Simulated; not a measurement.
Question: At47+, configuration [Kr] 4d2. Calculated with a radial shooting solver on a logarithmic mesh with Libxc functionals: scalar-relativistic Kohn-Sham, BLYP, spin-polarised, spherical densities, finite nucleus; open shells are filled with parallel spins first (spin-orbit coupling, left out, can overturn this in heavy ions); Fermi nuclear charge, rms radius 5.5391 fm. Some entries of the table are withheld. Estimate them.

orbital  occ.  eigenvalue (hartree)  <r^2> (bohr^2)
1s up       1             -3609.599       0.0003253
1s down     1             -3609.598       0.0003253
2s up       1             -725.3481        0.004904
2s down     1             -725.2441        0.004903
2p up       3             -630.1583        0.004228
2p down     3             -630.0710        0.004227
3s up       1             -239.5393         0.03078
3s down     1             -239.4847         0.03076
3p up       3             -212.3694         0.03191
3p down     3             -212.3084         0.03188
3d up       5             -186.6343             (1)
3d down     5             -186.5452             (2)
4s up       1                   (3)          0.1232
4s down     1                   (4)          0.1232
4p up       3             -100.5710          0.1336
4p down     3             -100.2929          0.1337
4d up       2             -90.38969          0.1329
4d down     0             -90.11193          0.1330

Answer: 
(1) 3d up <r^2> (bohr^2): 0.02617
(2) 3d down <r^2> (bohr^2): 0.02616
(3) 4s up eigenvalue (hartree): -110.5876
(4) 4s down eigenvalue (hartree): -110.3064

Run time: the calculation behind this needed 0.19 s of wall time on one thread (processor not recorded).
